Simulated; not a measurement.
Program: an electronic-structure code. Geometries: PBE0-D4/def2-TZVP. ΔE: electronic, gas phase. CBS: MP2 limit from def2 TZ/QZ plus the TZ coupled-cluster correction, frozen cores. DFT in def2-TZVPP. B3LYP here is the variant with VWN-RPA as its local correlation; programs differ in this. Each species was taken in one conformer, which may not be the lowest.

`N[SiH]1NCN1` → `N=C(N)[SiH2]N`  (isomerisation)

`N[SiH]1NCN1`:

Cartesian coordinates in Å:
```
N -1.551 1.289 0.616
Si -0.022 0.557 0.569
N 0.784 0.327 -0.947
C 0.822 -1.127 -0.750
N 0.106 -1.163 0.524
H -1.756 2.057 1.231
H -2.288 1.102 -0.043
H 0.709 1.273 1.651
H 1.589 0.780 -1.344
H 0.305 -1.677 -1.549
H 1.847 -1.514 -0.670
H -0.543 -1.905 0.711
```

`N=C(N)[SiH2]N`:

```xyz
12

N    -0.301   -0.797    1.648
C     0.128    0.189    0.958
N     0.811    1.201    1.563
Si   -0.134    0.290   -0.921
N    -0.451   -1.298   -1.479
H    -0.760   -1.472    1.041
H     1.021    2.048    1.070
H     0.825    1.226    2.570
H     1.058    0.964   -1.519
H    -1.334    1.107   -1.242
H     0.265   -2.005   -1.484
H    -1.129   -1.453   -2.205
```

```csv
level,ΔE (kJ/mol),difference from CCSD(T)/CBS
PBE-D4,78.2,-23.3
r2SCAN-D4,87.8,-13.7
PBE0-D4,96.8,-4.7
B3LYP-D4,80.7,-20.8
ωB97X-V,100.2,-1.3
ωB97M-V,99.2,-2.3
B2PLYP,89.2,-12.3
PBE,77.5,-24.0
r2SCAN,87.8,-13.7
PBE0,96.4,-5.1
B3LYP,79.6,-21.9
HF/def2-TZVPP,97.7,-3.8
MP2/def2-TZVPP,107.4,5.9
SCS-MP2/def2-TZVPP,102.6,1.1
CCSD/def2-TZVPP,102.8,1.3
CCSD(T)/def2-TZVPP,97.7,-3.8
HF/def2-QZVPP,99.1,-2.4
MP2/def2-QZVPP,110.0,8.5
SCS-MP2/def2-QZVPP,105.2,3.7
HF/CBS(def2),99.3,-2.2
MP2/CBS(def2),111.1,9.6
CCSD/CBS(def2),106.6,5.1
CCSD(T)/CBS,101.5,0
```

Largest T1 diagnostic among the species: 0.013.

From PBE to PBE0 (25 % exact exchange), in def2-TZVPP and without D4, ΔE moves by +18.9 kJ/mol.

CCSD(T)/CBS has its own doubt, a few kJ/mol and more with outer-core shells, so smaller differences from it don't rank the levels.

Wall times of runs on species here (12 atoms): PBE-D4/def2-TZVPP single point (2 runs), 2.7 to 3.1 s each; B3LYP-D4/def2-TZVPP single point (2 runs), 4.5 to 5.5 s each; r2SCAN-D4/def2-TZVPP single point (2 runs), 4.8 to 6 s each; wB97M-V/def2-TZVPP single point (2 runs), 11 to 13 s each; MP2/def2-QZVPP single point (2 runs), 26 to 35 s each; CCSD(T)/def2-TZVPP single point (2 runs), 3.1 to 3.6 min each. They ran on 4 threads of Arm Neoverse V1. The hosts were shared with other jobs. The program was a development build.
